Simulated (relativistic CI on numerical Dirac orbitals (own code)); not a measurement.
# One change at a time: Lv93+

Base calculation: Dirac-Coulomb-Breit CI, orbitals from a KLI potential per configuration, model QED (radiative potential, 1s self-energy scaled to tabulated hydrogen-like ionisation energies up to Z = 110 and extrapolated), unscaled Slater integrals.

CI space (outside the closed core [Ne]): 3s²3p⁶3d⁵, 3s²3p⁵3d⁶, 3s²3p⁴3d⁷, 3s3p⁶3d⁶, 3p⁶3d⁷, 3s²3p⁶3d⁴4s, 3s3p⁵3d⁷, 3s²3p⁶3d⁴4p, 3s²3p⁶3d⁴4d, 3s²3p⁴3d⁶4s, 3s²3p⁵3d⁵4s, 3s²3p⁶3d⁴4f, 3s²3p⁶3d³4s², 3s²3p⁴3d⁶4p, 3s²3p⁶3d³4s4p, 3s²3p⁵3d⁵4p, 3s²3p⁶3d³4s4d, 3s²3p⁵3d⁴4s², 3s²3p⁶3d⁴5s, 3s²3p⁶3d³4p², 3s3p⁵3d⁶4s, 3s3p⁶3d⁵4s, 3s²3p⁶3d⁴5d, 3s²3p⁶3d⁴5g, 3s²3p⁶3d³4d², 3p⁶3d⁵4s². Levels of other configurations are missing.

Variants: (1) P86 correlation estimate; (2) only the first configuration. Shifts of the energy above 3s²3p⁶3d⁵ ²D5/2, in eV, for the lowest level and the first level of each name with at least 55 % of one term (blank where a level changes its place among those of its configuration and J or its character, or is not in the variant):

```csv
Level,Base,Δ(1),Δ(2)
3s²3p⁶3d⁵ ²D5/2,0.00,0.00,0.00
3s²3p⁶3d⁵ ²D3/2,646.58,0.00,+0.50
3s²3p⁶3d⁵ ²I13/2,1155.55,0.00,-3.41
3s²3p⁶3d⁵ ⁴G9/2,1156.21,0.00,-2.75
3s²3p⁶3d⁵ ⁴D1/2,1172.16,0.00,-1.79
3s²3p⁶3d⁵ ⁴F5/2,1191.94,0.00,-1.26
3s²3p⁶3d⁵ ²P3/2,1247.98,0.00,-0.32
3s²3p⁵3d⁶ ⁴H°13/2,1720.46,+0.40,
3s²3p⁵3d⁶ ⁴I°15/2,1730.97,+0.40,
```

At this charge energies of transitions that change n are usually good to better than 1 %, and those within a shell (Δn = 0) to a few per cent.

Ionisation energy from the two ground configurations alone: base 14545 eV.

LS names give the leading component of a level, which can be under half, so a name can repeat, a term be missing and a line seem to break the LS rules.

Timing: 3 timed runs behind this took 0.07 to 18 s of wall time each, on one thread (processor not recorded).
